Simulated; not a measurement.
`C[SiH](C)Br` + HI → `C[SiH](C)I` + HBr at 600 K and 1 bar (ligand exchange at the Si–Br bond).

Gas-phase electronic energies from the program, PBE0-D4/def2-TZVP geometries. CCSD(T)/CBS is the MP2 limit (def2-TZVPP, def2-QZVPP) plus CCSD(T) − MP2 in def2-TZVPP, frozen cores. def2 core potentials past Kr. For Br, I outer-core shells are correlated without core-valence functions, which leaves a few kJ/mol of doubt a bond. Scalar relativity is left out up to krypton.

```json
{"species": "`C[SiH](C)Br`", "CCSD(T)/CBS energy (Eh)": "-2942.79434", "H − E (kJ/mol)": "280.2", "S (J/(mol·K))": "437.9"}
{"species": "HI", "CCSD(T)/CBS energy (Eh)": "-298.03592", "H − E (kJ/mol)": "31.6", "S (J/(mol·K))": "227.0"}
{"species": "`C[SiH](C)I`", "CCSD(T)/CBS energy (Eh)": "-666.90817", "H − E (kJ/mol)": "279.9", "S (J/(mol·K))": "446.6"}
{"species": "HBr", "CCSD(T)/CBS energy (Eh)": "-2573.91920", "H − E (kJ/mol)": "33.5", "S (J/(mol·K))": "219.1"}
```

H − E and S are ideal-gas, rigid-rotor, harmonic terms from PBE0-D4/def2-TZVP. 1 Eh = 2625.50 kJ/mol, R = 8.31446 J/(mol·K).

**Question.** By hand: ΔE, ΔH, ΔS and ΔG.

**Answer.** ΔE = (-666.90817) + (-2573.91920) − (-2942.79434) − (-298.03592) = 0.00289 Eh = 7.6 kJ/mol. Δ(H − E) = 279.9 + 33.5 − 280.2 − 31.6 = 1.6, so ΔH = 9.2 kJ/mol. ΔS = 446.6 + 219.1 − 437.9 − 227.0 = 0.8 J/(mol·K). ΔG = 9.2 − 600 × (0.8)/1000 = 8.7 kJ/mol.

**Question.** By hand: the equilibrium constant, and the temperature at which ΔG would vanish if ΔH and ΔS stayed fixed.

**Answer.** log₁₀ K = −ΔG/(RT ln 10) = -0.8. ΔG = 0 at ΔH/ΔS = 11500 K, far beyond where these terms or the molecules hold.

The number of gas molecules stays the same, so ΔS is small and ΔH decides. A doubt of 5 kJ/mol in ΔE shifts log₁₀ K by 0.4 here. These are equilibria of isolated gas molecules and say nothing of rates. Largest T1 diagnostic: 0.008 (customary marks: 0.02 for closed shells, 0.045 for open ones).

Wall-clock times of runs on species here (2 to 11 atoms): PBE0-D4/def2-TZVPP single point (4 runs), 0.35 to 3.5 s each on 2 to 4 threads; PBE0-D4/def2-TZVP relaxation (4 runs), 2 to 21 s each on 2 to 4 threads; MP2/def2-QZVPP single point (2 runs), 18 to 24 s each on 4 threads; PBE0-D4/def2-TZVP vibrational analysis (4 runs), 3.5 s to 2.9 min each on 2 to 4 threads. They ran on various AMD EPYC, Arm Neoverse and Intel Xeon processors (where recorded). Some hosts were shared, so the times are rough. The program was a development build.
